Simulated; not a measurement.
Neutral ytterbium, 70 electrons, occupied as [Kr] 4d10 4f14 5s1 5p6 6s2 6p1 (not the ground configuration). Method: non-relativistic Kohn-Sham, OLYP, spin-unpolarised, spherical densities, point nucleus; relativity is left out, which matters for an element this heavy; computed with a radial shooting solver on a logarithmic mesh with Libxc functionals.

Radial electron density D(r) = 4 pi r^2 rho(r):

r (bohr),D(r) (e/bohr)
0.0008416,1.937
0.001159,3.514
0.001596,6.268
0.002198,10.93
0.003003,18.22
0.004135,29.51
0.005695,45.05
0.007842,63.47
0.0108,80.43
0.01487,89.25
0.02048,86.61
0.02821,81.19
0.03853,90.23
0.05307,114.3
0.07308,121.4
0.1006,102.1
0.1386,102.5
0.1909,109.0
0.2628,71.27
0.362,56.86
0.4945,65.13
0.681,40.22
0.9378,17.91
1.291,10.37
1.779,4.513
2.449,1.425
3.373,0.9983
4.645,0.6413
6.346,0.2028
8.739,0.03780
12.03,0.003789
16.57,0.0001224

D(r) has 4 maxima, at r = 0.0160, 0.0664, 0.175, 0.468 bohr, and minima at 0.0284, 0.117, 0.331 bohr, inside which lie 1.95, 11.43, 29.96 electrons.

Timing: the calculation behind this took 0.13 s of wall time on one thread (processor not recorded).
